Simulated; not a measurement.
A structure drawn as `CC[SiH](C)F`, with this starting geometry:

```xyz
14

C    -0.401    0.593   -1.684
C     0.260    1.095   -0.429
Si   -0.176    0.144    1.116
C     0.356   -1.565    1.154
F    -1.788    0.191    1.303
H    -0.026    1.172   -2.559
H    -0.032   -0.455   -1.885
H    -1.436    0.581   -1.628
H    -0.023    2.182   -0.317
H     1.357    1.124   -0.539
H     0.429    0.868    2.291
H    -0.103   -2.105    0.264
H     1.476   -1.711    0.934
H     0.106   -2.114    1.981
```

Charge 0, multiplicity 1.

Q: Relax it with the program at PBE-D4/def2-SVP and then PBE0-D4/def2-TZVP. Is the drawn bonding still there?

A: Yes, every drawn bond is still there and no new one forms.

Q: Give the relaxed structure. (Estimate.)

A: The calculation gave: 
Z-matrix (Å, degrees):
```
C
C 1 1.527
H 1 1.093 2 111.3
H 1 1.093 2 111.6 3 120.1
H 1 1.093 2 111.6 3 -119.9
Si 2 1.864 1 114.4 3 58.5
H 2 1.096 1 110.4 3 -63.1
H 2 1.097 1 110.6 3 -179.6
F 6 1.610 2 108.0 1 -61.1
C 6 1.858 2 113.1 1 58.2
H 6 1.489 2 110.3 1 -177.3
H 10 1.093 6 111.3 2 -58.6
H 10 1.094 6 110.5 2 61.5
H 10 1.092 6 110.8 2 -178.9
```
All modes are real.

Atoms count as bonded under 1.1 times the sum of their covalent radii (H–H under 0.85 Å, pairs among N, O and F under 1.55 Å), and a drawn bond as lost past 1.3 times.

Wall times of runs on this molecule (14 atoms): PBE0-D4/def2-SVP single point, 0.45 s; PBE0-D4/def2-TZVP relaxation, 8 s; PBE0-D4/def2-TZVP vibrational analysis, 81 s. They ran on 4 threads of AMD EPYC 9R45. The hosts were shared, so the times are rough. The program was a development build.
